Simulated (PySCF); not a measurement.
Geometry:
```tsv
atom	x (Å)	y (Å)	z (Å)
In1	-0.221	-0.021	-1.134
N2	-0.187	-0.008	1.290
C3	0.326	1.252	1.808
C4	0.513	-1.174	1.807
H5	-1.178	-0.085	1.517
H6	-0.271	2.086	1.414
H7	1.363	1.388	1.467
H8	0.317	1.292	2.913
H9	0.503	-1.219	2.912
H10	0.053	-2.089	1.408
H11	1.560	-1.148	1.472
C12	1.947	-0.033	-1.416
H13	2.193	0.054	-2.486
H14	2.400	-0.968	-1.049
H15	2.428	0.814	-0.900
C16	-1.320	1.856	-1.374
H17	-2.194	1.900	-0.703
H18	-1.699	1.946	-2.405
H19	-0.686	2.735	-1.176
C20	-1.339	-1.894	-1.316
H21	-2.197	-1.916	-0.623
H22	-0.709	-2.773	-1.113
H23	-1.744	-2.004	-2.334
```

Geometry: PBE0-D3(BJ)/def2-SVP; GIAO shifts from PySCF 2.14, gas phase, scalar relativity only through the core potential, averaged over equivalent atoms.

At KT2/pcSseg-1 (def2-TZVP on In) (232 basis functions, 4.2 min wall time (3.2 min CPU) on 1 thread of an Intel Xeon, shared host):
| atoms | δ (ppm) |
| --- | --- |
| N2 | 50.5 |
| C3/C4 | 39.4 |
| C12/C16/C20 | -11.1 |
| H6/H7/H8/H9/H10/H11 | 2.41 |
| H5 | 0.57 |
| H13/H14/H15/H17/H18/H19/H21/H22/H23 | -0.38 |

δ = σ(ref) − σ, references computed at the same level: NH3 for ¹⁵N (σref 264.30); ¹³C (σref 183.22) and ¹H (σref 31.18) vs TMS.

**Question.** What do these become at PBE0/pcSseg-1 (def2-TZVP on In)?

**Answer.** 
```csv
atoms,δ at PBE0/pcSseg-1 (def2-TZVP on In),change
N2,43.0,-7.5
C3/C4,38.0,-1.4
C12/C16/C20,-12.9,-1.8
H6/H7/H8/H9/H10/H11,2.33,-0.08
H5,0.42,-0.15
H13/H14/H15/H17/H18/H19/H21/H22/H23,-0.46,-0.08
```

Shifts are taken against calculated references (same method and geometry level): ¹⁵N (σ = 265.67 ppm) against NH3; ¹³C (σ = 184.41 ppm) and ¹H (σ = 31.27 ppm) vs TMS.

The largest change is at N2 (nitrogen bonded to 2 C, In, H). Cost: 232 basis functions, 3.5 min wall time (2.6 min CPU) on 1 thread of an Intel Xeon, shared host.

In is described by an effective core potential, so it has no shielding of its own here; spin–orbit effects on the atoms bonded to it, which can be large, are absent, and the values of these neighbours are rough. Experimental scales use liquid or dissolved standards, which lie at an offset from isolated NH3 (liquid NH3: subtract about 20 ppm).
